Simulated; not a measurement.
(Me2In-mu-OH)3 (C6H21In3O3). The state is a singlet with charge 0. Geometry PBE0-D4/def2-SVP.

```xyz
33

In    1.681    1.488    0.365
C     3.454    1.985   -0.770
C     0.739    2.084    2.203
O     1.778   -0.682    0.448
In    0.203   -2.152    0.718
C     1.032   -3.913   -0.225
C    -0.730   -1.620    2.581
O    -1.118   -1.379   -0.825
In   -1.841    0.638   -1.172
C    -2.303    0.622   -3.286
C    -2.793    1.203    0.671
O     0.107    1.599   -1.126
H     3.509    1.376   -1.687
H     3.449    3.047   -1.060
H     4.362    1.800   -0.176
H     1.194    1.555    3.054
H     0.848    3.167    2.364
H    -0.334    1.843    2.166
H     2.483   -1.019   -0.116
H     1.416   -3.669   -1.229
H     0.266   -4.697   -0.329
H     1.860   -4.325    0.371
H    -0.511   -0.569    2.818
H    -0.353   -2.249    3.400
H    -1.819   -1.752    2.511
H    -1.008   -1.863   -1.651
H    -1.469    0.189   -3.860
H    -3.207    0.027   -3.485
H    -2.482    1.645   -3.653
H    -3.882    1.058    0.609
H    -2.592    2.261    0.893
H    -2.405    0.585    1.493
H     0.464    1.716   -2.013
```

In the def2 sets In takes a core potential; there is no spin–orbit coupling.

(1) Estimate the orbital energies around the gap (eV) with PBE-D4/def2-SVP, r2SCAN-D4/def2-SVP, PBE0-D4/def2-SVP.

Results:

(1) 
| orbital | PBE-D4/def2-SVP | r2SCAN-D4/def2-SVP | PBE0-D4/def2-SVP |
| --- | --- | --- | --- |
| HOMO−5 | -6.75 | -7.16 | -8.47 |
| HOMO−4 | -6.31 | -6.67 | -7.74 |
| HOMO−3 | -6.31 | -6.66 | -7.73 |
| HOMO−2 | -5.99 | -6.26 | -7.20 |
| HOMO−1 | -5.94 | -6.20 | -7.14 |
| HOMO | -5.94 | -6.20 | -7.13 |
| LUMO | -0.82 | -0.47 | 0.03 |
| LUMO+1 | -0.30 | 0.13 | 0.51 |
| LUMO+2 | -0.29 | 0.13 | 0.51 |
| LUMO+3 | 0.33 | 0.72 | 1.09 |
| LUMO+4 | 0.34 | 0.73 | 1.09 |
| LUMO+5 | 0.39 | 0.77 | 1.15 |

Wall-clock times with 33 atoms in the input: PBE-D4/def2-SVP single point, 9.5 s; PBE0-D4/def2-SVP single point, 21 s; r2SCAN-D4/def2-SVP single point, 23 s. They ran on 4 threads of Arm Neoverse V2. Launch command: `dft run in.yaml --threads 4 --pin off --events-out ev --progress --plain --max-ram 6963MiB`. Each time covers all that its run computed. The hosts were shared, so the times are rough. The program was a development build.
